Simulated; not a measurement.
Ionisation ladder of plutonium, from Pu44+ to Pu65+. Each ion is in the ground configuration listed by NIST, and IE = E(next ion) - E(this ion). Method: scalar-relativistic Kohn-Sham, LDA (Slater exchange, VWN5 correlation), spin-polarised, spherical densities, finite nucleus; open shells are filled with parallel spins first (spin-orbit coupling, left out, can overturn this in heavy ions); Fermi nuclear charge, rms radius 5.8948 fm; computed with a radial shooting solver on a logarithmic mesh with Libxc functionals.

species      configuration  E (hartree)  IE, Delta-SCF (eV)  -e(HOMO) (eV)     HOMO  IE, NIST (eV)    kind  error (eV)
Pu44+        [Kr] 4d10 4f4  -28334.8282              2161.9         2124.9    4f up           2150  theory       +11.9
Pu45+        [Kr] 4d10 4f3  -28255.3790              2238.2         2200.7    4f up           2230  theory        +8.2
Pu46+        [Kr] 4d10 4f2  -28173.1275              2315.3         2277.4    4f up           2310  theory        +5.3
Pu47+        [Kr] 4d10 4f1  -28088.0411              2393.3         2355.1    4f up           2390  theory        +3.3
Pu48+            [Kr] 4d10  -28000.0882              2801.2         2767.1       4d           2774  theory       +27.2
Pu49+             [Kr] 4d9  -27897.1469              2874.1         2839.8  4d down           2844  theory       +30.1
Pu50+             [Kr] 4d8  -27791.5253              2947.4         2912.9  4d down           2918  theory       +29.4
Pu51+             [Kr] 4d7  -27683.2090              3021.1         2986.5  4d down           2997  theory       +24.1
Pu52+             [Kr] 4d6  -27572.1855              3095.0         3060.3  4d down           3072  theory       +23.0
Pu53+             [Kr] 4d5  -27458.4455              3187.1         3151.4    4d up           3146  theory       +41.1
Pu54+             [Kr] 4d4  -27341.3219              3263.2         3227.4    4d up           3290  theory       -26.8
Pu55+             [Kr] 4d3  -27221.4003              3339.8         3303.7    4d up           3366  theory       -26.2
Pu56+             [Kr] 4d2  -27098.6667              3416.6         3380.4    4d up           3449  theory       -32.4
Pu57+             [Kr] 4d1  -26973.1088              3493.7         3457.4    4d up           3527  theory       -33.3
Pu58+                 [Kr]  -26844.7177              3930.7         3895.8       4p           3836  theory       +94.7
Pu59+    [Ar] 3d10 4s2 4p5  -26700.2672              4006.5         3971.8  4p down           3911  theory       +95.5
Pu60+    [Ar] 3d10 4s2 4p4  -26553.0301              4081.5         4047.3  4p down           3993  theory       +88.5
Pu61+    [Ar] 3d10 4s2 4p3  -26403.0395              4175.8         4140.1    4p up           4068  theory      +107.8
Pu62+    [Ar] 3d10 4s2 4p2  -26249.5819              4253.0         4217.5    4p up           4496  theory      -243.0
Pu63+    [Ar] 3d10 4s2 4p1  -26093.2874              4329.2         4294.2    4p up           4585  theory      -255.8
Pu64+        [Ar] 3d10 4s2  -25934.1919              4830.7         4795.5       4s           4807  theory       +23.7
Pu65+        [Ar] 3d10 4s1  -25756.6670              4917.8         4882.5    4s up           4890  theory       +27.8

Reference values: NIST Atomic Spectra Database (exp. = measured, semi-emp. = semi-empirical, theory = theoretical value adopted there). The ionisation energy per charge of the ion left behind rises most, in proportion, at Pu48+ ([Kr] 4d10), from 49.861 to 57.167 eV. Open shells are spherical and high-spin; term and fine-structure splittings are not resolved. Spin-orbit splitting is averaged out at the scalar-relativistic level.

Run times: 23 timed runs behind this took 0.15 to 0.22 s of wall time each (median 0.19 s), on one thread (processor not recorded).
